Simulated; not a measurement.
Question: These are the eigenvalues of the occupied orbitals of an atom or ion with whole-number occupations (hartree). All-electron calculation, Dirac Kohn-Sham, BLYP, spin-unpolarised, spherical densities, finite nucleus; Fermi nuclear charge, rms radius of each element as measured or else 0.836 A^(1/3) + 0.57 fm. Program: a radial shooting solver on a logarithmic mesh with Libxc functionals.

| orbital | eigenvalue |
|---|---|
| 1s1/2 | -5920.126 |
| 2s1/2 | -1166.660 |
| 2p1/2 | -1132.879 |
| 2p3/2 | -854.5730 |
| 3s1/2 | -306.7058 |
| 3p1/2 | -290.6029 |
| 3p3/2 | -224.3172 |
| 3d3/2 | -199.0496 |
| 3d5/2 | -186.8491 |
| 4s1/2 | -84.26818 |
| 4p1/2 | -76.59371 |
| 4p3/2 | -58.21117 |
| 4d3/2 | -46.17329 |
| 4d5/2 | -43.01608 |
| 4f5/2 | -27.16026 |
| 4f7/2 | -26.25863 |
| 5s1/2 | -20.40187 |
| 5p1/2 | -17.11603 |
| 5p3/2 | -12.14184 |
| 5d3/2 | -7.34472 |
| 5d5/2 | -6.62017 |
| 6s1/2 | -3.35059 |
| 6p1/2 | -2.30656 |
| 6p3/2 | -1.47256 |
| 5f5/2 | -1.20832 |
| 5f7/2 | -1.08581 |
| 7s1/2 | -0.48156 |
| 6d3/2 | -0.40708 |

Which element is it, and in what charge state? The configuration may be excited. Open shells, if any, fill j = l - 1/2 first.

Answer: Z = 105, dubnium, charge +1: Db+ in [Rn] 5f14 6d2 7s2. The list shows which subshells hold electrons but not how many an open one holds; the 1s level, -5920.1 hartree, gives Z - s = 108.8 by -(Z - s)^2/2, which with screening and relativity narrows Z to a few neighbours, and the depths of the outer levels then fix element, charge and occupations together.

Timing: the calculation behind this needed 0.31 s of wall time on one thread (processor not recorded).
